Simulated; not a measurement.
Ir3+, configuration [Kr] 4d10 4f14 5s1.75 5p6 5d6 5f0.25 (fractional occupations, a model configuration).

Method: Dirac Kohn-Sham, SOGGA, spin-unpolarised, spherical densities, point nucleus; open shells fill j = l - 1/2 first; computed with a radial shooting solver on a logarithmic mesh with Libxc functionals.

Energy parts (hartree):
total: -17849.2240
kinetic: 20346.4102
electron-nucleus: -44719.1495
Hartree: 6865.6351
exchange-correlation: -342.1198

Orbitals (lengths in bohr, moments of r in powers of bohr; <r^-3> diverges for s and p1/2; r(max) is where P^2 peaks):
| orbital | occ. | eigenvalue (hartree) | <r^4> | <r^-3> | r(max) | <1/r> |
|---|---|---|---|---|---|---|
| 1s1/2 | 2 | -2793.996 | 4.811e-07 | - | 0.01082 | 92.23 |
| 2s1/2 | 2 | -489.4425 | 0.00007085 | - | 0.06251 | 22.57 |
| 2p1/2 | 2 | -468.8914 | 0.00004235 | - | 0.04621 | 22.52 |
| 2p3/2 | 4 | -409.1026 | 0.00006396 | 18740 | 0.05337 | 18.58 |
| 3s1/2 | 2 | -115.4247 | 0.002593 | - | 0.1759 | 8.284 |
| 3p1/2 | 2 | -106.2241 | 0.002272 | - | 0.1644 | 8.197 |
| 3p3/2 | 4 | -93.13368 | 0.003082 | 4310 | 0.1790 | 7.173 |
| 3d3/2 | 4 | -77.77836 | 0.002062 | 750.0 | 0.1397 | 7.071 |
| 3d5/2 | 6 | -74.94917 | 0.002261 | 628.5 | 0.1437 | 6.834 |
| 4s1/2 | 2 | -25.60492 | 0.05939 | - | 0.3977 | 3.496 |
| 4p1/2 | 2 | -21.72507 | 0.06401 | - | 0.3965 | 3.386 |
| 4p3/2 | 4 | -18.62589 | 0.08644 | 1022 | 0.4269 | 3.030 |
| 4d3/2 | 4 | -12.26832 | 0.1063 | 158.1 | 0.4211 | 2.822 |
| 4d5/2 | 6 | -11.69300 | 0.1166 | 129.5 | 0.4306 | 2.739 |
| 4f5/2 | 6 | -3.60303 | 0.2522 | 25.78 | 0.3925 | 2.336 |
| 4f7/2 | 8 | -3.48816 | 0.2680 | 24.53 | 0.3972 | 2.302 |
| 5s1/2 | 1.75 | -4.83226 | 1.649 | - | 0.8904 | 1.398 |
| 5p1/2 | 2 | -3.60563 | 2.375 | - | 0.9449 | 1.274 |
| 5p3/2 | 4 | -3.09503 | 3.344 | 165.9 | 1.025 | 1.149 |
| 5d3/2 | 4 | -1.44684 | 11.25 | 15.52 | 1.245 | 0.8646 |
| 5d5/2 | 2 | -1.39170 | 12.60 | 12.48 | 1.280 | 0.8378 |
| 5f5/2 | 0.25 | -0.39255 | 635.9 | 0.1917 | 3.594 | 0.2908 |
| 5f7/2 | 0 | -0.39180 | 643.6 | 0.1873 | 3.610 | 0.2893 |
| 6s1/2 | 0 | -1.18559 | 56.78 | - | 2.142 | 0.5427 |
| 6p1/2 | 0 | -0.90614 | 104.2 | - | 2.460 | 0.4646 |
| 6p3/2 | 0 | -0.83518 | 138.5 | 23.52 | 2.669 | 0.4289 |

The highest occupied level is 5f5/2 at -10.682 eV. The configuration is held as typed, so some empty levels lie below it. The density falls to 0.001 e/bohr^3 at r = 3.50 bohr. Summed over all electrons, <r^2> = 41.29 bohr^2, which gives a Langevin (diamagnetic) susceptibility term of -32.7 x 10^-6 cm^3/mol.

Timing: the run behind this took 0.21 s (wall time) on one thread (processor not recorded).
